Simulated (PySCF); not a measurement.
The vertical singlet excitations below were computed for one of the candidates. The calculation used TDDFT wB97X-D/def2-SVPD, vertical, gas phase, core orbitals frozen in the response (PySCF 2.14.0, density-fitted response routines). Geometries: GFN2-xTB, one conformer each.

| state | ν̃ (cm⁻¹) | f | main configurations (H = HOMO, L = LUMO) |
| --- | --- | --- | --- |
| S1 | 55370 | 0.037 | H→L (61%), H→L+2 (11%), H-2→L (9%) |
| S2 | 59130 | 0.0034 | H-1→L (61%), H-1→L+2 (23%) |
| S3 | 61180 | 0.0022 | H→L+1 (51%), H→L+2 (32%) |
| S4 | 62790 | 0.0085 | H-2→L (35%), H→L (22%), H→L+1 (18%) |
| S5 | 65290 | 0.012 | H-2→L+1 (38%), H→L+2 (16%), H→L+1 (9%) |
| S6 | 66510 | 0.015 | H-1→L+2 (43%), H-1→L+1 (41%) |
| S7 | 67610 | 0.017 | H→L+4 (37%), H-2→L+1 (17%), H→L+6 (12%) |
| S8 | 68550 | 0.0061 | H-2→L (23%), H→L+3 (19%), H→L+5 (18%) |

Task: Which candidate is it? All have the formula C4H10ClFSi.
A. `C([C@H](C)C[SiH2]Cl)F`
B. `C[Si](C)(F)CCCl`
C. `CC(C)(F)[SiH2]CCl`
D. `CC(C)C[Si@@H](F)Cl`

Result: C. Its S1, at 6.87 eV, is the lowest among the candidates; the nearest of the others has S1 at 7.32 eV. S1 is HOMO→LUMO (61%), HOMO→LUMO+2 (11%), HOMO-2→LUMO (9%). Löwdin shares by element: HOMO chlorine 38%, carbon 27% or more, silicon 14% (atoms not listed hold the other 22%); LUMO chlorine 27%, carbon 20% or more, silicon 17% (atoms not listed hold the other 36%). At the same level the other candidates give, for their lowest levels:
- `CC(C)C[Si@@H](F)Cl`: 7.85 eV (f 0.028); 8.46 eV (f 0.004); 8.73 eV (f 0.062); 9.01 eV (f 0.056); 9.06 eV (f 0.007); T1 7.42 eV; HOMO -10.49, LUMO 1.96 eV
- `C[C@@H](CF)C[SiH2]Cl`: 7.75 eV (f 0.007); 7.89 eV (f 0.012); 8.45 eV (f 0.056); 8.70 eV (f 0.010); 8.90 eV (f 0.014); T1 7.46 eV; HOMO -10.26, LUMO 2.06 eV
- `C[Si](C)(F)CCCl`: 7.32 eV (f 0.017); 7.37 eV (f 0.001); 8.27 eV (f 0.033); 8.42 eV (f 0.150); 8.48 eV (f 0.031); T1 6.69 eV; HOMO -10.05, LUMO 1.87 eV

The values belong to the conformer `[CH3:1][C:2]([CH3:3])([F:4])[SiH2:5][CH2:6][Cl:7]`: C1–C2–Si5–C6 -166°, C2–Si5–C6–Cl7 179°.
Triplets come from the Tamm–Dancoff approximation.

Without π bonds the low states are Rydberg-like; a valence basis with one diffuse set may place them up to an eV too high.

Run times: 4 timed runs behind this (TDDFT wB97X-D/def2-SVPD; inputs of 17 atoms) took 72 s to 2 min of wall time each, on one thread of Arm Neoverse N1 or Arm Neoverse V1. The hosts were shared with other jobs.
